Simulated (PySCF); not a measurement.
ClO, charge +1, triplet, geometry from GFN2-xTB (a state made from the parent by changing its charge; the spin is typed, not shown lowest). Base run: CAMB3LYP/6-31G* (PySCF).

The PySCF input:
```python
from pyscf import gto, scf, dft

mol = gto.Mole()
mol.atom = '''
    Cl   -0.00000000   -0.00000000   -0.46314092
    O     0.00000000    0.00000000    0.98417445
'''
mol.basis = '6-31g*'
mol.charge = 1
mol.spin = 2
mol.verbose = 3
mol.build()

mf = dft.UKS(mol)
mf.xc = 'camb3lyp'
mf.kernel()
```

Each row names what was changed in the base input (with any setting that the change needs).

| change | ΔE vs base (mEh) | fitting functions |
|---|---|---|
| base | 0.000 | - |
| only_dfj = on; auxbasis = def2-universal-jfit | -0.092 | 100 |
| auxbasis = def2-tzvp-ri | -24.753 | 189 |
| auxbasis = autoaux | 0.055 | 263 |
| exchange = seminumerical (SGX) (with mf = sgx.sgx_fit(mf, auxbasis='def2-universal-jfit'); with mf.with_df.dfj = True) | -0.090 | 100 |
| auxbasis = even-tempered beta=2.0 | -0.008 | 299 |
| auxbasis = default (with mf = mf.density_fit()) | 0.057 | 182 |
| auxbasis = even-tempered beta=1.6 | 0.006 | 443 |
| auxbasis = cc-pvtz-jkfit | 0.005 | 200 |
| auxbasis = def2-universal-jkfit | 0.003 | 205 |

A fitting set is made for a task (jfit for Coulomb, jkfit for Coulomb and exchange, ri for correlation) and for a family of orbital bases.

Open shells are given as the SCF converged; they aren't shown to be the lowest states, and a large step between rows can be another state.
